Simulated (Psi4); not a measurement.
bismuth atom (Bi), quartet (core potentials on Bi).

Input for Psi4:
```
memory 2 GB

molecule {
0 4
Bi    0.00000000    0.00000000    0.00000000
}

set {
  basis def2-qzvp
  reference uks
}

energy('cam-b3lyp')
print_variables()
```

Q: What is the computed number of basis functions (CAM-B3LYP/def2-QZVP (Psi4))?

A: 82

Q: Predict the total energy from CAM-B3LYP/def2-QZVP.

A: -214.5859 Eh

Q: Give the <S^2> at the level CAM-B3LYP/def2-QZVP.

A: 3.752

These values belong to the state on which the SCF converged, which isn't shown to be the lowest.
